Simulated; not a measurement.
Th XXIII, 68 electrons, occupied as [Xe] 4f14 (the NIST ground configuration).

All-electron calculation, Dirac Kohn-Sham, BLYP, spin-unpolarised, spherical densities, finite nucleus; Fermi nuclear charge, rms radius 5.7848 fm. Program: a radial shooting solver on a logarithmic mesh with Libxc functionals.

Energy parts (hartree):
| part | energy |
|---|---|
| total | -26347.1101 |
| kinetic | 31896.7591 |
| electron-nucleus | -66370.4981 |
| Hartree | 8568.0788 |
| exchange-correlation | -441.4500 |

Orbitals (lengths in bohr, moments of r in powers of bohr; r(90%) holds 90 % of the orbital's charge):
orbital  occ.  eigenvalue (hartree)      <r^2>  r(90%)  <1/r>      <r>  small-component weight
1s1/2       2             -4049.263  0.0002787  0.0261  117.8  0.01411                1.21e-01
2s1/2       2             -765.4082   0.004119  0.0923  29.66  0.05846                2.84e-02
2p1/2       2             -738.9460   0.002848  0.0801  29.64  0.04745                2.85e-02
2p3/2       4             -612.7377   0.004015  0.0933  22.22  0.05740                2.43e-02
3s1/2       2             -205.4367    0.02660   0.224  10.83   0.1520                9.72e-03
3p1/2       2             -193.2750    0.02393   0.216  10.74   0.1429                9.69e-03
3p3/2       4             -164.3212    0.03007   0.241  8.785   0.1608                8.45e-03
3d3/2       4             -144.6770    0.02261   0.216  8.689   0.1388                8.35e-03
3d5/2       6             -138.7249    0.02425   0.223  8.285   0.1441                8.03e-03
4s1/2       2             -64.90894     0.1233   0.473  4.653   0.3304                3.52e-03
4p1/2       2             -59.42925     0.1231   0.477  4.548   0.3288                3.42e-03
4p3/2       4             -51.89266     0.1505   0.526  3.876   0.3641                2.95e-03
4d3/2       4             -43.04767     0.1500   0.534  3.700   0.3609                2.75e-03
4d5/2       6             -41.64117     0.1586   0.549  3.559   0.3715                2.64e-03
4f5/2       6             -30.02964     0.1512   0.557  3.299   0.3599                2.31e-03
4f7/2       8             -29.66396     0.1553   0.564  3.247   0.3650                2.27e-03
5s1/2       2             -26.99330     0.4903   0.928  2.166   0.6634                1.24e-03
5p1/2       2             -24.77262     0.5207   0.961  2.078   0.6826                1.17e-03
5p3/2       4             -22.70347     0.6125    1.04  1.853   0.7408                1.05e-03

The highest occupied level is 5p3/2 at -617.79 eV. Summed over all electrons, <r^2> = 9.756 bohr^2, which gives a Langevin (diamagnetic) susceptibility term of -7.73 x 10^-6 cm^3/mol. For comparison, the ionisation energy in NIST's Atomic Spectra Database is 650 eV (theoretical). In exact Kohn-Sham theory the highest level is minus the ionisation energy, but local and semilocal functionals leave it too shallow, through self-interaction and a potential that decays too fast; potentials with the right tail come closer.

Time and hardware: the calculation behind this took 0.15 s on one thread (processor not recorded).
